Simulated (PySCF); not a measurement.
Ligands exchanged one at a time, Ge F-OCH3. Isolated molecules, 0 K electronic values unless said otherwise. One relaxed conformer stands for each flexible species; it need not be the lowest. Strings in code marks are SMILES.

The four lowest singlet excitations (Tamm–Dancoff). Method: PBE-D3(BJ)/def2-TZVP // B3LYP-D3(BJ)/def2-SVP (PySCF). Excitations are Tamm–Dancoff values on a coarser integration grid. The basis has no diffuse functions, so Rydberg states are missing or too high.

| state | energy (eV) | wavelength (nm) | oscillator strength |
|---|---|---|---|
| S1 | 5.52 | 225 | 0.003 |
| S2 | 5.77 | 215 | 0.009 |
| S3 | 6.36 | 195 | 0.052 |
| S4 | 6.67 | 186 | 0.028 |

Q: Which member gives these states?
A) `C[O][Ge]([F])([F])[F]`
B) `C[O][Ge]([F])([F])[O]C` (C–O–Ge–F torsion 170°, F–Ge–O–C torsion 67°)
C) `C[O][Ge]([F])([O]C)[O]C`
D) `C[O][Ge]([O]C)([O]C)[O]C`

A: B, `C[O][Ge]([F])([F])[O]C` (C–O–Ge–F torsion 170°, F–Ge–O–C torsion 67°)
